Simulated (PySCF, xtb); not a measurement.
Sn(Pgl)(OH)3 (C3H6O3Sn), SMILES C#C[CH2][Sn]([OH])([OH])[OH]. One conformer was computed; it need not be the lowest.

Harmonic wavenumbers (cm⁻¹) from xtb with GFN2-xTB at its own minimum, in rising order: 22, 60, 87, 114, 134, 145, 158, 176, 194, 271, 285, 289, 397, 466, 470, 497, 629, 648, 721, 777, 796, 805, 1014, 1054, 1079, 1370, 2254, 2973, 2975, 3393, 3641, 3642, 3647.

Problem. What does PySCF with PBE-D3(BJ)/def2-SVP give at its own minimum? (The exact figures need the calculation; the answer reports its results.)

Solution. 29, 83, 99, 122, 146, 160, 176, 197, 239, 295, 332, 377, 555, 585, 598, 604, 615, 650, 694, 846, 859, 891, 969, 1055, 1078, 1366, 2147, 3003, 3070, 3405, 3652, 3688, 3706. Paired by order, the mean absolute difference is 46 cm⁻¹ and the zero-point energies are 50.3 and 51.9 kcal/mol.
